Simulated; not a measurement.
Input:

Input:
```yaml
crystal:
  periodic: [false, false, false]
  atoms:
    - {symbol: Hg, position_ang: [-1.10270409, 0.87809360, -0.85646552]}
    - {symbol: Cl, position_ang: [1.45482272, -0.20192215, -0.52808613]}
    - {symbol: Cl, position_ang: [-0.38302782, -0.68447296, 1.34731136]}
basis:
  gaussian:
    orbitals: def2-TZVP
hamiltonian:
  xc: b3lyp
  dispersion: d3bj
magnetization: {spin_polarized: true, initial_magnetization: 2}
relax: {f_tol: 0.002, max_steps: 150}
```

Problem. Predict the final energy.

Solution. -1073.97144 Eh (B3LYP-D3(BJ)/def2-TZVP). The basis has 117 functions.

This is the bent triplet, an excited state: the ground state of HgCl2 is a linear closed-shell singlet.
